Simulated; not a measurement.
One change: `C[N](C)[In]([Cl])[N](C)C` becomes `C[N](C)[In]([F])[N](C)C`.

PBE0-D4/def2-TZVP geometries, multiplicity 1. Each molecule was computed in one conformer, which needn't be the lowest.

Elements past krypton have def2 core potentials.

```csv
property,`C[N](C)[In]([Cl])[N](C)C`
LUMO energy (PBE/def2-TZVPP) / eV,-2.09
size of the dipole moment (ωB97M-V/def2-TZVPP) / D,2.92
HOMO energy (B3LYP/def2-TZVPP) / eV,-5.82
HOMO–LUMO gap (ωB97M-V/def2-TZVPP) / eV,8.85
HOMO energy (PBE/def2-TZVPP) / eV,-4.77
LUMO energy (PBE0/def2-TZVPP) / eV,-1.19
```

**Question.** What does the change do to each property? (An estimate is asked.)

**Answer.** The calculation gave: 
```csv
property,`C[N](C)[In]([F])[N](C)C`,shift
LUMO energy (PBE/def2-TZVPP) / eV,-2.14,-0.05
size of the dipole moment (ωB97M-V/def2-TZVPP) / D,3.18,0.26
HOMO energy (B3LYP/def2-TZVPP) / eV,-5.84,-0.02
HOMO–LUMO gap (ωB97M-V/def2-TZVPP) / eV,8.79,-0.06
HOMO energy (PBE/def2-TZVPP) / eV,-4.78,-0.01
LUMO energy (PBE0/def2-TZVPP) / eV,-1.24,-0.05
```

Dipoles are sizes alone; their direction can turn.

Positive LUMOs are unbound, so they and the gaps depend on the basis.

B3LYP here is the variant with VWN-RPA as its local correlation; programs differ in this.

Wall-clock times of runs on species here (20 atoms): PBE0-D4/def2-TZVPP single point (2 runs), 3.1 to 4.7 s each; PBE0-D4/def2-TZVP relaxation (2 runs), 54 to 55 s each. They ran on one NVIDIA H100 GPU, with 4 threads of AMD EPYC 7R13. The hosts and some GPUs were shared with other jobs. The program was a development build.
